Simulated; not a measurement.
Values are calculated unless marked as measured or tabulated.
Coulomb parameter of the 6d shell of neutral roentgenium in the model configuration [Rn] 5f14 6d8 7s1 7p2, as a second difference U = [E(n + 0.25) + E(n - 0.25) - 2 E(n)] / (0.25)^2 with all orbitals relaxed. "Bare": the charge of the atom changes with n. "Screened": the 7p shell takes up the change at fixed total charge, which measures U(6d,6d) + U(7p,7p) - 2 U(6d,7p). Level of theory: Dirac Kohn-Sham, PBEsol, spin-unpolarised, spherical densities, point nucleus; open shells are shared between the two j in proportion to 2j + 1 (a radial shooting solver on a logarithmic mesh with Libxc functionals).

case                          configuration  E - E(n) (eV)
start                 [Rn] 5f14 6d8 7s1 7p2          0.000
bare +0.25         [Rn] 5f14 6d8.25 7s1 7p2         -2.873
bare -0.25         [Rn] 5f14 6d7.75 7s1 7p2          3.422
screened +0.25  [Rn] 5f14 6d8.25 7s1 7p1.75         -2.209
screened -0.25  [Rn] 5f14 6d7.75 7s1 7p2.25          2.322

U(bare) = 8.792 eV, U(screened by 7p) = 1.815 eV, against the Slater integral F0(6d,6d) = 13.739 eV with frozen orbitals. The step up makes a negative ion, whose loosely bound charge lowers the bare value.

Time and hardware: 5 timed runs behind this needed 0.3 to 0.39 s of wall time each (median 0.34 s), on one thread (processor not recorded).
